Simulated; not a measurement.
Question: Calculated with a radial shooting solver on a logarithmic mesh with Libxc functionals: scalar-relativistic Kohn-Sham, LB94 model potential, spin-polarised, spherical densities, finite nucleus; open shells are filled with parallel spins first (spin-orbit coupling, left out, can overturn this in heavy ions); Fermi nuclear charge, rms radius of each element as measured or else 0.836 A^(1/3) + 0.57 fm. Response by self-consistent Sternheimer equations with the Hartree and adiabatic LDA kernel, the relativistic mass of each level held fixed and spin-orbit coupling left out. For heavy and open-shell atoms this level of theory can miss by tens of per cent. Estimate the static dipole polarisabilities of Ra+ ([Rn] 7s1) and Ar2+ ([Ne] 3s2 3p4) and the C6 coefficients of the three pairs.

Answer: alpha = 78.32 and 4.876 bohr^3; C6 = 833.4 (Ra+-Ra+), 100.0 (Ra+-Ar2+), 17.20 (Ar2+-Ar2+) hartree bohr^6.

Of two timed runs behind this, the shorter needed 0.42 s of wall time and the longer 1.8 s, on one thread (processor not recorded).
